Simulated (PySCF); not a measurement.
# Shifts of the heteroatoms

Geometry:
| atom | x (Å) | y (Å) | z (Å) |
| --- | --- | --- | --- |
| F1 | 1.299 | 1.447 | -0.729 |
| C2 | 1.614 | 0.240 | -0.274 |
| C3 | 0.716 | -0.563 | 0.297 |
| F4 | 1.153 | -1.736 | 0.783 |
| C5 | -0.711 | -0.324 | 0.504 |
| F6 | -1.235 | -0.883 | 1.608 |
| C7 | -1.524 | 0.364 | -0.304 |
| F8 | -1.157 | 0.896 | -1.452 |
| F9 | -2.802 | 0.580 | -0.066 |
| H10 | 2.656 | -0.017 | -0.390 |

- PBE0/pcSseg-1 with gauge-including orbitals
- GFN2-xTB structure
- code: PySCF
- one computed conformer, no solvent model, relativity neglected

Q: What are the 19F shifts?

A: 
```
atoms       environment  σ (ppm)  δ (ppm)
   F9  vinylic fluorine    265.4    -93.4
   F8  vinylic fluorine    270.2    -97.8
   F1  vinylic fluorine    333.0   -154.5
   F4  vinylic fluorine    357.5   -176.6
   F6  vinylic fluorine    378.1   -195.2
```

Shieldings were converted by a linear fit to measured shifts: 19F (scatter 6.0 ppm rms, 7.0 ppm with the 5 outliers that the fit left out vs CFCl3, solution or neat liquid, with a term for F on sp3 carbon). Occasional misses reach two or three times the rms, and more in compound classes unlike the fitted ones.

On a 400 MHz spectrometer 19F resonates near 376.4 MHz, so 1 ppm is 376.4 Hz.

Run time: the PBE0/pcSseg-1 NMR shielding run behind this (10 atoms in its input) took 19 s on one thread of Arm Neoverse V2, with a peak memory of 0.71 GiB. The host was shared with other jobs.
